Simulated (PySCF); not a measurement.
Compound: C8H16N2.
SMILES with atom numbers: `[CH2:1]=[CH:2][N:3]1[CH2:4][CH2:5][CH2:6][N:7]1[CH2:8][CH2:9][CH3:10]`

NICS is the negative of the GIAO shielding at a point without a nucleus: at the ring centre (0) and 1 Å above and below it (1); zz is the component along the ring normal. Level: GIAO PBE0/pcSseg-1 (PySCF, non-relativistic, gas phase) on the GFN2-xTB geometry, one conformer.

Ring bond lengths (Å), with Mayer bond orders in brackets: N3–C4 1.457 (0.91), C4–C5 1.532 (1.03), C5–C6 1.537 (1.02), C6–N7 1.454 (0.96), N7–N3 1.418 (0.99).

Question: What do the NICS probes read (ppm)?

Answer: 
```
          ring                                               type  NICS(0)  NICS(1), two faces  NICS(1)zz, two faces  rms pucker (Å)  centre to ring atoms, mean (Å)
N3–C4–C5–C6–N7  5-membered ring with 2 N; formal bonds all single     -8.7         -3.7 / -4.3           -6.3 / -6.6            0.15                            1.24
```

Question: What do they say, and how far can they be read as aromaticity?

Answer: 
- N3–C4–C5–C6–N7: mean NICS(1)zz -6.4 ppm, shielded. C4, C5, C6 have four or more neighbours, so the value isn't read as a sign of a π ring current.

Question: What is the mean of the two in-plane components of NICS at the first NICS(1) probe listed for ring N3–C4–C5–C6–N7, 1 Å off the ring?

Answer: The isotropic value is a third of the trace: (3 × -3.7 − (-6.3))/2 = -2.4 ppm.

Timing: the PBE0/pcSseg-1 NMR shielding run behind this (26 atoms in its input) took 2.9 min (wall time) on one thread (processor not recorded).
